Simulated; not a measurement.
Reactions of FHOSn (`[OH][Sn][F]`).

Gas-phase electronic energies from the program, PBE0-D4/def2-TZVP geometries. CBS: MP2 limit from def2 TZ/QZ plus the TZ coupled-cluster correction, frozen cores. This one scheme is used for every species. Elements past krypton have def2 core potentials. For Br, Sn outer-core shells are correlated without core-valence functions, which leaves a few kJ/mol of doubt a bond. Scalar relativity is left out up to krypton. One conformer a species, not always the lowest.

Task: Order these by ΔE at CCSD(T)/CBS, lowest first. (Estimate.)
A. `[OH][Sn][F]` + `CC(C)[O][Sn][OH]` → `CC(C)[O][Sn][F]` + `[OH][Sn][OH]`
B. `[OH][Sn][F]` + `S=C[SiH2]Br` → `[OH][Sn][Br]` + `F[SiH2]C=S`
C. `[OH][Sn][F]` + `CS[Si](F)(F)F` → `C[S][Sn][F]` + `O[Si](F)(F)F`
D. `[OH][Sn][F]` + H₂S → `[OH][Sn][SH]` + H–F
E. `[OH][Sn][F]` + `CNC` → `C[N](C)[Sn][OH]` + H–F
F. `[OH][Sn][F]` + HBr → `[OH][Sn][Br]` + H–F
G. `[OH][Sn][F]` + `[OH][Al-]1([Cl])[O]C(C(F)(F)F)=CC(C(F)(F)F)=[O+]1` → `[OH][Sn-]1[O]C(C(F)(F)F)=CC(C(F)(F)F)=[O+]1` + `[OH][Al]([F])[Cl]`
H. `[OH][Sn][F]` + `O[SiH3]` → `[F][Sn][O][SiH3]` + H₂O

Result: C (-88.6 kJ/mol), B (-77.2 kJ/mol), F (-42.8 kJ/mol), H (-30.4 kJ/mol), A (-19.6 kJ/mol), D (+7.2 kJ/mol), G (+21.9 kJ/mol), E (+57.8 kJ/mol).

Largest T1 diagnostic: 0.018, for `[OH][Sn][F]`.

Wall-clock times of runs on species here (2 to 18 atoms): PBE0-D4/def2-TZVP relaxation (22 runs), 0.6 s to 1.8 min each on 2 to 11 threads, plus one NVIDIA H100 GPU for 4 of the runs; PBE0-D4/def2-TZVP vibrational analysis (17 runs), 0.8 s to 4.2 min each on 2 to 4 threads. They ran on various AMD EPYC and Arm Neoverse processors (where recorded). Some hosts and some GPUs were shared, and the program was a development build.
